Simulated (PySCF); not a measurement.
# Removal energies of Pa⁵⁵⁺ from EOM-IP-GCCSD

Reference: closed-shell Pa⁵⁵⁺, [Kr]; one electron is removed. Calculated with PySCF 2.14, two-component X2C-1e with screened spin-orbit coupling, an uncontracted even-tempered set (18 s from 3.8 bohr⁻², ratio 2.6; 16 p from 5 bohr⁻², ratio 2.6; 11 d from 5 bohr⁻², ratio 2.6; 5 f from 5.1 bohr⁻², ratio 2.8); frozen [Ar] 3d10; the 114 highest virtual spinors dropped; of the others 74 kept and the rest restored at second order. No Breit or QED terms. Binding energies in eV.

```tsv
level	Koopmans	second order	EOM-CCSD
4p1/2	3776.2	3776.2	3776.1
4p3/2	3487.5	3488.6	3488.8
```

For comparison, the ionisation energy of Pa⁵⁵⁺ is 3488 ± 5 eV (theoretical estimate listed by NIST; NIST Atomic Spectra Database, ionization energies).

The PySCF run behind this took 2.7 s of wall time on one thread of Arm Neoverse V1. The host was shared with other jobs, which can slow a run. Work shared with other runs, such as the integrals, isn't counted.
